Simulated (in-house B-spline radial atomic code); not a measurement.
PBE hybrid excitations of Fr+

Method: PBE hybrid with 0.7 exact exchange. Computed with an all-electron radial atomic-structure program (B-spline basis): linear response of the closed shell [Xe] 4f14 5d10 6s2 6p6 with the functional's adiabatic kernel; scalar-relativistic (spin-free one-electron X2C), finite nucleus, no spin-orbit coupling, no double excitations, S, P, D and F terms only; shells from n = 4 respond. Only terms of natural parity with L up to 3 were computed.

Spin-orbit coupling is strong here, so these LS terms don't match observed levels.

Command:
```bash
python run_td.py task.json out
```
Settings (radii: box in bohr, nucleus in fm):
```
Z                        87
electrons                86
configuration            [Xe] 4f14 5d10 6s2 6p6
hamiltonian              x2c
method                   pbeh
box_radius               41.61
exact_exchange_fraction  0.7
rms_radius               5.6951
intervals                73
```

Cost of the run: 10 s on 1 thread of Arm Neoverse N1, with other jobs on the host.

The lowest states, in the order of their Tamm-Dancoff energies; the method's threshold (minus the highest occupied level) is 21.348 eV. Labels give the largest channel, * marks a mixed state, and oscillator strengths are full-response dipole values. Semilocal kernels can invert the small singlet-triplet splittings of Rydberg terms. Energies in eV:

| state | full response | Tamm-Dancoff | oscillator strength |
| --- | --- | --- | --- |
| 6p → 7s 3P* | 12.441 | 12.483 | - |
| 6p → 7s 1P | 13.031 | 13.041 | 0.647 |
| 6p → 6d 3P | 13.605 | 13.635 | - |
| 6p → 6d 3F | 13.622 | 13.731 | - |
| 6p → 6d 1F | 14.441 | 14.463 | - |
| 6p → 7p 3S | ? | ? | - |
| 6p → 7p 3D | 15.498 | 15.510 | - |
| 6p → 7p 1D | 15.619 | 15.624 | - |
| 6p → 7p 1S | 16.104 | 16.166 | - |
| 6p → 6d 1P | 15.964 | 16.190 | 3.02 |
| 6p → 8s 3P | 17.554 | 17.557 | - |
| 6p → 8s 1P | 17.644 | 17.648 | 0.186 |
| 6p → 7d 3P | 18.103 | 18.108 | - |
| 6p → 7d 3F | 18.142 | 18.154 | - |
| 6p → 5f 3D | 18.238 | 18.249 | - |
| 6p → 7d 1F | 18.259 | 18.262 | - |
| 6p → 8p 3S | ? | ? | - |
| 6p → 8p 3D | 18.442 | 18.445 | - |
| 6p → 8p 1D | 18.461 | 18.462 | - |
| 6p → 8p 1S | 18.625 | 18.647 | - |
| 6p → 7d 1P | 18.578 | 18.653 | 0.706 |
| 6p → 5f 1D | 18.657 | 18.666 | - |

Task: Where does 6p → 8p 3S lie?

Result: At 18.321 eV in full response, 18.325 eV in Tamm-Dancoff.

Task: Where does 6p → 7p 3S lie?

Result: At 15.069 eV in full response, 15.087 eV in Tamm-Dancoff.

Task: How large is the singlet-triplet splitting of 6p → 7s (P terms) in Tamm-Dancoff?

Result: 0.559 eV, from the unrounded values.

Task: What polarisabilities and dispersion coefficient does the method give?

Result: Dipole 19.32 bohr³, quadrupole 112.7 bohr⁵, C6 197.8 hartree·bohr⁶ for two such species.
